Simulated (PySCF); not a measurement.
Cost against size for one kind of job: PySCF, TDDFT CAM-B3LYP/def2-SVPD, vertical, gas phase, core orbitals frozen in the response; work: 8 singlets by full TDDFT, 3 Tamm–Dancoff triplets, polarisability. Hardware: an Arm Neoverse N1 with one thread, on a shared host. The host was shared with other jobs, so the times are rough.

```csv
species (SMILES),atoms,electrons,basis functions,SCF cycles,wall time
F/C=C\C#CB(F)F,10,58,185,14,48 s
C[C@@H]1C[P@]1(=O)P,14,64,195,13,?
C=C[SiH2][SiH2]COC,19,72,247,12,2.2 min
[SiH3]C[SiH2]C1COC1,19,72,247,13,?
C=CCC[SiH2][SiH2]O,19,72,247,12,2.1 min
```

Task: Estimate the withheld figures.

Result: `C[C@@H]1C[P@]1(=O)P`: 56 s; `[SiH3]C[SiH2]C1COC1`: 1.8 min.

---

Cost against size for one kind of job: PySCF, GIAO PBE0/pcSseg-1 NMR shielding, non-relativistic, gas phase; work: shieldings, charges and field gradients. Hardware: Intel Xeon at 2.50 GHz, one thread (shared host). The host was shared with other jobs, so the times are rough. Peak memory is the resident size of the whole Python process, interpreter and libraries included.

```
                species (SMILES)  atoms  electrons  basis functions  SCF cycles  wall time  peak memory
         [SiH3][N-][SiH2]S[SiH3]     13         74              153          12       46 s     0.72 GiB
                [H]/N=C\CB(OC)OC     18         62              186          14       81 s     0.77 GiB
           C#C[B@H-]([NH3+])OCOC     18         62              186          14       76 s     0.83 GiB
             C=C(CC(F)(F)F)B(C)P     19         86              222          14          ?            ?
    C[CH2][GeH2][CH2]/C=C(\F)C#N     19         94              227          12    2.4 min     0.99 GiB
[CH3][GeH2][CH2]/C=C/[C@H](F)C#N     19         94              227          13    2.6 min      1.0 GiB
```

Question: Estimate the withheld figures.

Answer: `C=C(CC(F)(F)F)B(C)P`: 2.3 min, 1.0 GiB.

---

Cost against size for one kind of job: delta-SCF UKS SCAN, pcX-2 on the ionised atom, pcseg-1 elsewhere, spin-free X2C (PySCF 2.14.0). Hardware: one thread of an Arm Neoverse V1, no GPU, shared host. Other jobs ran on the host; a repeat could differ by tens of per cent or more.

```
 species (SMILES)  atoms  electrons  basis functions  SCF cycles  core holes  wall time
     [CH3][AlH3-]      8         26              104          38           3          ?
           NC1CC1     11         32              122          48           3       14 s
            C=NCC     11         32              122          69           4          ?
     C=Cc1c[cH+]1     10         34              126          98           5       26 s
FB(F)[BH2-][PH3+]     10         48              141          79           5          ?
```

Problem. Estimate the withheld figures.

Solution. `[CH3][AlH3-]`: 5.7 s; `C=NCC`: 24 s; `FB(F)[BH2-][PH3+]`: 23 s.
